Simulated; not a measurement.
Reaction (ligand exchange at the Al–O bond): `C[CH2][Al]([NH2])[OH]` + NH₃ → `C[CH2][Al]([NH2])[NH2]` + H₂O

Computed with an electronic-structure code on PBE0-D4/def2-TZVP structures; ΔE is electronic, products minus reactants. CBS: MP2 limit from def2 TZ/QZ plus the TZ coupled-cluster correction, frozen cores. This one scheme is used for every species. DFT in def2-TZVPP. B3LYP here is the variant with VWN-RPA as its local correlation; programs differ in this. Each species was taken in one conformer, which may not be the lowest.

`C[CH2][Al]([NH2])[OH]`:

```xyz
13

C    -0.474   -1.786   -0.322
C     0.697   -0.976    0.237
Al    0.439    0.957    0.254
N    -1.062    1.675   -0.353
O     1.687    1.940    0.862
H    -0.275   -2.862   -0.308
H    -0.696   -1.516   -1.358
H    -1.390   -1.623    0.253
H     1.611   -1.192   -0.330
H     0.926   -1.298    1.260
H    -1.288    2.655   -0.386
H    -1.828    1.134   -0.722
H     1.653    2.893    0.911
```

NH₃:

Z-matrix (Å, degrees):
```
N
H 1 1.013
H 1 1.013 2 107.1
H 1 1.013 2 107.1 3 -114.5
```

`C[CH2][Al]([NH2])[NH2]`:

Cartesian coordinates in Å:
```
C 0.142 1.384 -1.538
C -0.636 1.032 -0.268
Al -0.044 -0.597 0.642
N 1.305 -1.540 -0.020
N -0.832 -1.158 2.130
H 1.205 1.534 -1.331
H -0.226 2.300 -2.010
H 0.073 0.589 -2.286
H -0.585 1.865 0.444
H -1.704 0.931 -0.501
H 1.687 -2.387 0.366
H 1.804 -1.289 -0.857
H -0.588 -1.980 2.655
H -1.602 -0.685 2.573
```

H₂O:

Z-matrix (Å, degrees):
```
O
H 1 0.960
H 1 0.960 2 105.1
```

(1) Is it downhill or uphill in electronic energy at CCSD(T)/CBS, and by how much? (An estimate is asked.)

(2) What do these levels give: PBE-D4, CAM-B3LYP-D4, r2SCAN, B3LYP, RPA@PBE/def2-TZVPP, CCSD(T)/def2-TZVPP? (An estimate is asked.)

Largest T1 diagnostic among the species: 0.010.

## Answers

(1) The program gave: Uphill: ΔE = +49.2 kJ/mol.

(2) The program gave: PBE-D4 50.0, CAM-B3LYP-D4 53.3, r2SCAN 53.7, B3LYP 55.1, RPA@PBE/def2-TZVPP 51.6, CCSD(T)/def2-TZVPP 51.6 kJ/mol.

At CCSD(T), def2-SVP lies +5.3 kJ/mol from the extrapolated value and def2-TZVPP +2.4 kJ/mol. In def2-TZVPP, CCSD(T) changes the Hartree–Fock value by −4.0 kJ/mol (the triples alone add −0.3 kJ/mol) and MP2 changes it by −3.7 kJ/mol. Leaving LDA and LC-ωPBE aside and taking each functional with its dispersion term where it has one, the values, not all of them listed here, spread over 6.3 kJ/mol, from revPBE-D4 to B97M-V.

Wall-clock times of runs on species here (3 to 14 atoms): LC-wPBE/def2-TZVPP single point, 0.75 s on 2 threads; PBE0-D4/def2-TZVPP single point (4 runs), 0.2 to 2.7 s each on 2 to 4 threads; CAM-B3LYP-D4/def2-TZVPP single point (4 runs), 0.25 to 3.1 s each on 2 to 4 threads; CCSD(T)/def2-SVP single point (4 runs), 0.15 to 5 s each on 2 to 4 threads; PBE0-D4/def2-TZVP relaxation (4 runs), 0.8 to 29 s each on 2 to 4 threads; PBE0-D4/def2-TZVP vibrational analysis (4 runs), 0.8 s to 2.7 min each on 2 to 4 threads. They ran on AMD EPYC 7R13 or Arm Neoverse V2 (where recorded). Some hosts were shared, and the program was a development build.
